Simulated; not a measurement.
The same molecule with X = F, Cl, Br. PBE0-D4/def2-TZVP geometries, multiplicity 1. Each molecule was computed in one conformer, which needn't be the lowest.

Scalar relativity is left out up to krypton.

```csv
X,molecule,mean X–B bond length / Å,size of the dipole moment (B3LYP/def2-TZVPP) / D,size of the dipole moment (PBE/def2-TZVPP) / D,HOMO energy (PBE/def2-TZVPP) / eV
F,`COBF`,1.325,2.56,2.42,-7.75
Cl,`COBCl`,1.755,2.69,2.59,-7.34
```

(1) Give the row for X = Br, `COBBr`. (Estimate.)

Answers

(1) Computed: 
```
 X  molecule  mean X–B bond length / Å  size of the dipole moment (B3LYP/def2-TZVPP) / D  size of the dipole moment (PBE/def2-TZVPP) / D  HOMO energy (PBE/def2-TZVPP) / eV
Br   `COBBr`                     1.919                                              2.88                                            2.76                              -6.85
```

From F to Br the mean X–B bond length rises at each step, by 0.594 Å in all; the HOMO energy (PBE/def2-TZVPP) rises at each step, by 0.90 eV in all. Bonds lengthen as the atom grows down the group. Dipoles are sizes alone, and their direction can turn along the series.

B3LYP here is the variant with VWN-RPA as its local correlation; programs differ in this.

Spin–orbit coupling is left out; it splits and shifts lone-pair levels of the heavy atoms by tenths of an eV.

Wall-clock times of runs on species here (8 atoms): PBE0-D4/def2-TZVPP single point (3 runs), 1.4 to 2.2 s each; PBE0-D4/def2-TZVP relaxation (3 runs), 11 to 19 s each; PBE0-D4/def2-TZVP vibrational analysis (3 runs), 51 s to 1.7 min each. They ran on 2 threads (processor not recorded). The program was a development build.
